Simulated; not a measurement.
The numbers below are computed, except where a source is named.
Pa3.25+, configuration [Rn] 5f0.25 6d1.5 (fractional occupations, a model configuration).

Code: a radial shooting solver on a logarithmic mesh with Libxc functionals. Model: Dirac Kohn-Sham, PBEsol, spin-unpolarised, spherical densities, point nucleus; open shells are shared between the two j in proportion to 2j + 1.

Energy parts (eV):
total: -742691.82
kinetic: 906040.97
electron-nucleus: -1910868.33
Hartree: 274683.96
exchange-correlation: -12548.42

Orbitals (lengths in bohr, moments of r in powers of bohr; r(max) is where P^2 peaks; r(90%) holds 90 % of the orbital's charge):
| orbital | occ. | eigenvalue (eV) | <r> | <r^4> | r(90%) | r(max) |
|---|---|---|---|---|---|---|
| 1s1/2 | 2 | -112790.9 | 0.01386 | 2.072e-07 | 0.0256 | 0.008274 |
| 2s1/2 | 2 | -21004.09 | 0.05746 | 0.00002830 | 0.0908 | 0.04934 |
| 2p1/2 | 2 | -20243.87 | 0.04661 | 0.00001626 | 0.0788 | 0.03532 |
| 2p3/2 | 4 | -16618.26 | 0.05670 | 0.00003018 | 0.0922 | 0.04413 |
| 3s1/2 | 2 | -5306.744 | 0.1496 | 0.001008 | 0.221 | 0.1392 |
| 3p1/2 | 2 | -4962.272 | 0.1406 | 0.0008576 | 0.213 | 0.1290 |
| 3p3/2 | 4 | -4129.392 | 0.1588 | 0.001346 | 0.238 | 0.1465 |
| 3d3/2 | 4 | -3583.247 | 0.1370 | 0.0008551 | 0.213 | 0.1128 |
| 3d5/2 | 6 | -3413.353 | 0.1424 | 0.0009735 | 0.220 | 0.1174 |
| 4s1/2 | 2 | -1366.830 | 0.3257 | 0.02062 | 0.467 | 0.3101 |
| 4p1/2 | 2 | -1212.429 | 0.3243 | 0.02109 | 0.470 | 0.3062 |
| 4p3/2 | 4 | -996.3880 | 0.3606 | 0.03187 | 0.521 | 0.3405 |
| 4d3/2 | 4 | -750.2741 | 0.3579 | 0.03373 | 0.531 | 0.3284 |
| 4d5/2 | 6 | -710.4425 | 0.3689 | 0.03784 | 0.546 | 0.3383 |
| 4f5/2 | 6 | -387.2694 | 0.3596 | 0.04144 | 0.559 | 0.2886 |
| 4f7/2 | 8 | -376.9978 | 0.3651 | 0.04384 | 0.567 | 0.2929 |
| 5s1/2 | 2 | -327.2191 | 0.6818 | 0.3788 | 0.963 | 0.6469 |
| 5p1/2 | 2 | -267.8286 | 0.7104 | 0.4583 | 1.01 | 0.6667 |
| 5p3/2 | 4 | -217.2259 | 0.7888 | 0.6960 | 1.12 | 0.7384 |
| 5d3/2 | 4 | -130.2865 | 0.8853 | 1.191 | 1.29 | 0.8008 |
| 5d5/2 | 6 | -122.7478 | 0.9128 | 1.347 | 1.33 | 0.8244 |
| 5f5/2 | 0.107143 | -33.1718 | 1.359 | 8.995 | 2.13 | 1.066 |
| 5f7/2 | 0.142857 | -32.2877 | 1.385 | 9.729 | 2.17 | 1.084 |
| 6s1/2 | 2 | -75.6560 | 1.474 | 8.256 | 2.08 | 1.368 |
| 6p1/2 | 2 | -57.8459 | 1.626 | 12.56 | 2.32 | 1.486 |
| 6p3/2 | 4 | -48.5517 | 1.820 | 19.64 | 2.59 | 1.661 |
| 6d3/2 | 0.6 | -27.0561 | 2.384 | 61.44 | 3.46 | 2.101 |
| 6d5/2 | 0.9 | -26.1023 | 2.457 | 69.11 | 3.57 | 2.168 |

The highest occupied level is 6d5/2 at -26.102 eV. The density falls to 0.001 e/bohr^3 at r = 3.88 bohr. Summed over all electrons, <r^2> = 55.50 bohr^2, which gives a Langevin (diamagnetic) susceptibility term of -44 x 10^-6 cm^3/mol.

Time and hardware: the run behind this took 0.35 s of wall time on one thread of Intel Xeon Platinum 8259CL. The host was shared with other jobs, which can slow a run.
